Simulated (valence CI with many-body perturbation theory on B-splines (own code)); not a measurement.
# Energy levels of Hs LXVIII

Calculated by configuration interaction combined with many-body perturbation theory (CI+MBPT): five valence electrons over a frozen Dirac-Fock core [Kr], a basis of 7 s, 7 p, 8 d, 6 f, 4 g, 1 h functions for each j, with the one-electron correlation potential Σ1 (screened to all orders), the two-electron term Σ2, the three-electron term Σ3, Breit, model QED; selected single and double excitations, second order for the rest (own B-spline code, finite nucleus).

No measured spectrum was set against this ion. As an estimate, large intervals hold to a few tenths of a per cent, small ones and those within an open d or f shell to about a per cent. The list stops below the first excitations out of the core. Only levels of the ground parity were solved; by the run's estimate the other parity begins above the list, which can be wrong where configurations are misplaced.

Levels 1 to 10 of 10, with energies above the lowest level, (4d3/2^4 4d5/2) J=5/2. "Leading %" is the weight of the configuration and term that name the level; weights of strongly mixed levels are sums over their largest components and can fall short. In the jj column 3d3/2^4 stands for four electrons in 3d with j = 3/2. Lifetimes count E1, E2, E3, M1 and M2 decay at the calculated energies, and are blank where another channel may lead or the interval is too uncertain; long ones can be off by a factor of two.

| No. | Configuration | Term | J | E (eV) | Leading % | Leading jj | Lifetime |
| --- | --- | --- | --- | --- | --- | --- | --- |
| 1 | 4d5 | 2D | 5/2 | 0.00 | 29 | 4d3/2^4 4d5/2 (99 %) |  |
| 2 | 4d5 | 6S | 5/2 | 121.54 | 28 | 4d3/2^3 4d5/2^2 (99 %) | 37.9 ns |
| 3 | 4d5 | 4G | 7/2 | 128.85 | 28 | 4d3/2^3 4d5/2^2 (100 %) | 88.3 ns |
| 4 | 4d5 | 4D | 3/2 | 130.19 | 37 | 4d3/2^3 4d5/2^2 (100 %) | 44.1 ns |
| 5 | 4d5 | 2H | 11/2 | 130.24 | 48 | 4d3/2^3 4d5/2^2 (100 %) |  |
| 6 | 4d5 | 2G | 9/2 | 133.83 | 38 | 4d3/2^3 4d5/2^2 (100 %) | 44.5 μs |
| 7 | 4d5 | 2D | 5/2 | 136.56 | 43 | 4d3/2^3 4d5/2^2 (99 %) | 3.46 μs |
| 8 | 4d5 | 2F | 7/2 | 139.06 | 40 | 4d3/2^3 4d5/2^2 (100 %) | 2.21 μs |
| 9 | 4d5 | 2S | 1/2 | 140.08 | 38 | 4d3/2^3 4d5/2^2 (99 %) | 13.8 μs |
| 10 | 4d5 | 2D | 3/2 | 152.09 | 68 | 4d3/2^3 4d5/2^2 (99 %) | 838 ns |

The ionisation energy to 4d4 3P_0 of the next ion comes out as 4794.9 eV (NIST: 4790 ± 40 eV (theoretical)). All 10 levels together are meant to be complete up to 239.85 eV.

Cost: the run behind this took 2.3 min of wall time on one thread of Arm Neoverse V2. The host was shared, so the time is rough.
